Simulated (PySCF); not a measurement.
Finite-field polarisability of Si⁺ (silicon, charge +1)

[Ne] 3s2 3p1, 2P determinant. Calculation: PySCF 2.14, in ANO-RCC-VTZP (5s4p2d1f, 34 functions); the spin-free X2C one-electron Hamiltonian (Gaussian nucleus). Frozen: [Ne]. Energy changes in a uniform field (μhartree):

```
axis  F (au)        HF       MP2      CCSD   CCSD(T)
   x  0.0033  -102.934   -99.985   -98.606   -98.494
   x  0.0066  -411.775  -399.981  -394.468  -394.019
   y  0.0031   -97.270   -94.875   -92.941   -92.885
   y  0.0062  -389.251  -379.672  -371.938  -371.714
```

By symmetry the remaining axis equals x.

(1) Derive α along x at CCSD(T) from the two fields.

(2) And the mean polarisability at each level?

The basis has no added diffuse functions, which lowers α.

Results:

(1) With ΔE = −αF²/2 − γF⁴/24, α = −(16 ΔE(F) − ΔE(2F))/(6F²) = 18.09 bohr³.

(2) The components xx, yy, zz at CCSD(T) are 18.09, 19.33, 18.09, the third axis being equal by symmetry to one of the two computed. Means: HF 19.35, MP2 18.82, CCSD 18.52, CCSD(T) 18.50 bohr³.
